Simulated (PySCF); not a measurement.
Several species in one continuum solvent.

Computed with PySCF at CAM-B3LYP/def2-SVPD, non-relativistic, each on one gas-phase PBE0-D3(BJ)/def2-SVP geometry that isn't relaxed in the solvent. The solvent is an IEF-PCM continuum (van der Waals radii × 1.2). Only the electrostatic response of the medium enters.

Task: Order them by E(solvent) − E(gas) in acetone (ε = 20.49), most negative first (kJ/mol).
A. `[SiH3]C#N` (silyl cyanide)
B. `[N:1]#[C:2][CH2:3][C:4]([NH2:5])=[S:6]` with C2–C3–C4–N5 -2°, C3–C4–N5–H 180° and 1°
C. `[CH3:1][CH:2]([CH3:3])[C:4]([CH3:5])([CH3:6])[C:7]#[N:8]` with C1–C2–C4–C5 -57°
D. `C#CC#CC(F)(F)F`

Result: B (-47.6), C (-25.8), A (-17.9), D (-10.8).

| SMILES | charge | ΔE (kJ/mol) | polarisation term (kJ/mol) | HOMO shift (eV) | dipole gas (D) | dipole solvent (D) | atoms | lowest singlet, gas (eV) | lowest singlet, solvent (eV) |
| --- | --- | --- | --- | --- | --- | --- | --- | --- | --- |
| N#CCC(N)=S | 0 | -47.6 | -58.7 | -0.03 | 0.91 | 1.67 | 10 | 3.47 | 3.75 |
| CC(C)C(C)(C)C#N | 0 | -25.8 | -31.8 | +0.07 | 4.11 | 5.51 | 21 | 7.70 | 7.76 |
| N#C[SiH3] | 0 | -17.9 | -22.1 | +0.04 | 3.61 | 4.57 | 6 | 6.99 | 7.11 |
| C#CC#CC(F)(F)F | 0 | -10.8 | -12.3 | +0.14 | 2.95 | 3.66 | 9 | 4.61 | 4.63 |

The polarisation term is half the interaction of the solute with the induced surface charges. Singlets are vertical TDDFT energies (frozen core, non-equilibrium response), the lowest in each medium.

Timing: 8 timed runs behind this (TDDFT CAM-B3LYP/def2-SVPD; inputs of 6 to 21 atoms) took 10 s to 4.6 min of wall time each (median 71 s), on one thread of Intel Xeon at 2.5 GHz (where recorded). Some hosts were shared with other jobs, which can slow a run.
